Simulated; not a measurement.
Fractional charge and spin in the 7s shell of meitnerium: the spin-up occupation runs from 0 to 1 and the spin-down occupation from 0 to 1; the fullest corner is Mt, [Rn] 5f14 6d(up 3.5, down 3.5) 7s(up 1, down 1). Calculated with a radial shooting solver on a logarithmic mesh with Libxc functionals: scalar-relativistic Kohn-Sham, PBEsol, spin-polarised, spherical densities, point nucleus. Energy (eV) above the fullest corner. The planes named below are the two flat planes that join the four corners, with an edge along up + down = one added electron.

| down \ up | 0 | 0.25 | 0.5 | 0.75 | 1 |
|---|---|---|---|---|---|
| 0 | 31.952 | 26.170 | 20.889 | 16.103 | 11.808 |
| 0.25 | 26.170 | 20.939 | 16.200 | 11.946 | 8.173 |
| 0.5 | 20.889 | 16.200 | 11.992 | 8.261 | 4.998 |
| 0.75 | 16.103 | 11.946 | 8.261 | 5.040 | 2.277 |
| 1 | 11.808 | 8.173 | 4.998 | 2.277 | 0.000 |

Corners above the fullest one (they belong to Mt+ and the next ion): (up 1, down 0) 11.808 eV, (up 0, down 1) 11.808 eV, (up 0, down 0) 31.952 eV. With half an added electron in each spin the energy lies 0.185 eV from the planes, and with half an added electron in spin up alone -0.991 eV. The planes are only a guide here: the flat-plane condition holds for ground states with one frontier orbital, while this shell lies below other occupied shells, so the corners above the fullest one are inner-hole states and not the ground states of those ions.

Cost: 15 timed runs behind this took 0.65 to 0.73 s of wall time each (median 0.7 s), on one thread (processor not recorded).
